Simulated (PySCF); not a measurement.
Species: C3H11FSi2.
Numbering: `[CH3:1][C@H:2]([F:3])[CH:4]([SiH3:5])[SiH3:6]` (hydrogens: H7, H8, H9 on C1; H10 on C2; H11 on C4; H12, H13, H14 on Si5; H15, H16, H17 on Si6)

The same species was optimised twice, with GFN2-xTB and with PBE0-D3(BJ)/def2-SVP (PySCF), and the same property calculations (PySCF, gas phase) were run on both structures.

```
      coordinate  GFN2-xTB  PBE0-D3(BJ)/def2-SVP  change
      C4–Si6 (Å)     1.903                 1.891  -0.012
      C4–Si5 (Å)     1.913                 1.901  -0.012
       C2–C4 (Å)     1.520                 1.526  +0.006
       C1–C2 (Å)     1.518                 1.512  -0.006
       C2–F3 (Å)     1.395                 1.391  -0.004
  Si5–C4–Si6 (°)     113.9                 111.3    -2.6
   C2–C4–Si6 (°)     112.0                 114.4    +2.4
    C1–C2–C4 (°)     114.9                 115.3    +0.4
    F3–C2–C4 (°)     108.8                 108.4    -0.4
   C2–C4–Si5 (°)     112.7                 112.9    +0.2
    C1–C2–F3 (°)     107.8                 108.0    +0.2
C1–C2–C4–Si5 (°)        63                    77     +14
```

Rotational constants: A = 2352, B = 1742, C = 1253 MHz (GFN2-xTB) against A = 2387, B = 1804, C = 1236 MHz (PBE0-D3(BJ)/def2-SVP). Point groups within 0.08 Å: C1 and C1.

On the GFN2-xTB structure: lowest singlet, TDDFT (eV) 7.50 [B3LYP/def2-SVPD]; lowest triplet, Tamm–Dancoff (eV) 7.19 [B3LYP/def2-SVPD]; isotropic polarisability (au) 91.7 [B3LYP/def2-SVPD]; HOMO (eV) -8.38 [B3LYP/def2-SVPD]; LUMO (eV) 0.02 [B3LYP/def2-SVPD]; dipole (D) 1.45 [B3LYP/def2-SVPD]; HOMO (eV) -8.60 [PBE0/pcSseg-1]; LUMO (eV) 0.44 [PBE0/pcSseg-1]; dipole (D) 1.40 [PBE0/pcSseg-1]; GIAO shielding of C1 (ppm) 164.5 [PBE0/pcSseg-1]; GIAO shielding of C2 (ppm) 93.3 [PBE0/pcSseg-1]; GIAO shielding of F3 (ppm) 342.6 [PBE0/pcSseg-1]; GIAO shielding of C4 (ppm) 174.4 [PBE0/pcSseg-1]; GIAO shielding of Si5 (ppm) 428.5 [PBE0/pcSseg-1]; GIAO shielding of Si6 (ppm) 419.7 [PBE0/pcSseg-1].

Task: What do these properties become on the PBE0-D3(BJ)/def2-SVP structure?

Result: 
```json
{"property": "lowest singlet, TDDFT (eV)", "level": "B3LYP/def2-SVPD", "on GFN2-xTB": "7.50", "on PBE0-D3(BJ)/def2-SVP": "7.58", "change": "+0.08"}
{"property": "lowest triplet, Tamm–Dancoff (eV)", "level": "B3LYP/def2-SVPD", "on GFN2-xTB": "7.19", "on PBE0-D3(BJ)/def2-SVP": "7.29", "change": "+0.10"}
{"property": "isotropic polarisability (au)", "level": "B3LYP/def2-SVPD", "on GFN2-xTB": "91.7", "on PBE0-D3(BJ)/def2-SVP": "93.4", "change": "+1.7"}
{"property": "HOMO (eV)", "level": "B3LYP/def2-SVPD", "on GFN2-xTB": "-8.38", "on PBE0-D3(BJ)/def2-SVP": "-8.49", "change": "-0.11"}
{"property": "LUMO (eV)", "level": "B3LYP/def2-SVPD", "on GFN2-xTB": "0.02", "on PBE0-D3(BJ)/def2-SVP": "-0.01", "change": "-0.03"}
{"property": "dipole (D)", "level": "B3LYP/def2-SVPD", "on GFN2-xTB": "1.45", "on PBE0-D3(BJ)/def2-SVP": "1.48", "change": "+0.03"}
{"property": "energy, GFN2-xTB geometry as zero (kcal/mol)", "level": "B3LYP/def2-SVPD", "on GFN2-xTB": "0.0", "on PBE0-D3(BJ)/def2-SVP": "-1.6", "change": "-1.6"}
{"property": "HOMO (eV)", "level": "PBE0/pcSseg-1", "on GFN2-xTB": "-8.60", "on PBE0-D3(BJ)/def2-SVP": "-8.72", "change": "-0.12"}
{"property": "LUMO (eV)", "level": "PBE0/pcSseg-1", "on GFN2-xTB": "0.44", "on PBE0-D3(BJ)/def2-SVP": "0.46", "change": "+0.02"}
{"property": "dipole (D)", "level": "PBE0/pcSseg-1", "on GFN2-xTB": "1.40", "on PBE0-D3(BJ)/def2-SVP": "1.46", "change": "+0.06"}
{"property": "energy, GFN2-xTB geometry as zero (kcal/mol)", "level": "PBE0/pcSseg-1", "on GFN2-xTB": "0.0", "on PBE0-D3(BJ)/def2-SVP": "-1.9", "change": "-1.9"}
{"property": "GIAO shielding of C1 (ppm)", "level": "PBE0/pcSseg-1", "on GFN2-xTB": "164.5", "on PBE0-D3(BJ)/def2-SVP": "164.3", "change": "-0.2"}
{"property": "GIAO shielding of C2 (ppm)", "level": "PBE0/pcSseg-1", "on GFN2-xTB": "93.3", "on PBE0-D3(BJ)/def2-SVP": "94.4", "change": "+1.1"}
{"property": "GIAO shielding of F3 (ppm)", "level": "PBE0/pcSseg-1", "on GFN2-xTB": "342.6", "on PBE0-D3(BJ)/def2-SVP": "350.4", "change": "+7.8"}
{"property": "GIAO shielding of C4 (ppm)", "level": "PBE0/pcSseg-1", "on GFN2-xTB": "174.4", "on PBE0-D3(BJ)/def2-SVP": "176.5", "change": "+2.1"}
{"property": "GIAO shielding of Si5 (ppm)", "level": "PBE0/pcSseg-1", "on GFN2-xTB": "428.5", "on PBE0-D3(BJ)/def2-SVP": "424.8", "change": "-3.7"}
{"property": "GIAO shielding of Si6 (ppm)", "level": "PBE0/pcSseg-1", "on GFN2-xTB": "419.7", "on PBE0-D3(BJ)/def2-SVP": "420.0", "change": "+0.3"}
```

The heavy atoms differ by 0.145 Å rms after alignment. Among the bonds compared C4–Si5 and C4–Si6 change most and about equally (-0.012 Å). Changes are differences of the printed values. Neither structure is proved a minimum here.

The values belong to the conformer `[CH3:1][C@H:2]([F:3])[CH:4]([SiH3:5])[SiH3:6]`: C1–C2–C4–Si5 77°.

Wall time of the runs with 17 atoms in the input: PBE0/pcSseg-1 NMR shielding (2 runs), 23 to 33 s each; PBE0-D3(BJ)/def2-SVP geometry optimisation, 2.6 min; TDDFT B3LYP/def2-SVPD (2 runs), 41 s to 4.9 min each. They ran on one thread of Arm Neoverse V1 (where recorded). Each time covers all that its run computed. Some hosts were shared with other jobs.
